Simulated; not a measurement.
Consider the formal exchange of groups at a B–C bond: `CBC` + `[SiH3]C(Cl)Cl` → `CBC([SiH3])Cl` + `CCl`.

Isolated molecules relaxed with PBE0-D4/def2-TZVP; ΔE leaves out vibrations. CBS: MP2 limit from def2 TZ/QZ plus the TZ coupled-cluster correction, frozen cores. This one scheme is used for every species. DFT in def2-TZVPP. B3LYP here is the variant with VWN-RPA as its local correlation; programs differ in this. Each species was taken in one conformer, which may not be the lowest.

```
             level  ΔE (kcal/mol)  difference from CCSD(T)/CBS
            PBE-D4           -4.7                          0.4
         r2SCAN-D4           -4.8                          0.3
           PBE0-D4           -5.4                         -0.3
          B3LYP-D4           -5.1                          0.0
           ωB97X-V           -5.1                          0.0
           ωB97M-V           -5.1                          0.0
            B2PLYP           -4.7                          0.4
               PBE           -4.2                          0.9
            r2SCAN           -4.6                          0.5
              PBE0           -4.9                          0.2
             B3LYP           -4.4                          0.7
     HF/def2-TZVPP           -5.8                         -0.7
    MP2/def2-TZVPP           -5.1                          0.0
SCS-MP2/def2-TZVPP           -5.1                          0.0
   CCSD/def2-TZVPP           -5.5                         -0.4
CCSD(T)/def2-TZVPP           -5.4                         -0.3
     HF/def2-QZVPP           -5.8                         -0.7
    MP2/def2-QZVPP           -4.9                          0.2
SCS-MP2/def2-QZVPP           -4.9                          0.2
      HF/CBS(def2)           -5.8                         -0.7
     MP2/CBS(def2)           -4.7                          0.4
    CCSD/CBS(def2)           -5.2                         -0.1
       CCSD(T)/CBS           -5.1                            0
```

Largest T1 diagnostic among the species: 0.011.

CCSD(T)/CBS has its own doubt, a few kJ/mol and more with outer-core shells, so smaller differences from it don't rank the levels.

Wall times of runs on species here (5 to 13 atoms): PBE-D4/def2-TZVPP single point (4 runs), 1.4 to 2.9 s each on 2 to 4 threads; r2SCAN-D4/def2-TZVPP single point (4 runs), 2.9 to 6.5 s each on 2 to 4 threads; B97M-V/def2-TZVPP single point (3 runs), 4.9 to 8 s each on 2 threads; MP2/def2-QZVPP single point (3 runs), 15 to 31 s each on 2 to 4 threads; CCSD(T)/def2-QZVPP single point, 28 s on 2 threads; PBE0-D4/def2-TZVP vibrational analysis (3 runs), 16 to 88 s each on 2 threads. They ran on Arm Neoverse V2 or Intel Xeon 6975P-C (where recorded). Some hosts were shared, so the times are rough. The program was a development build.
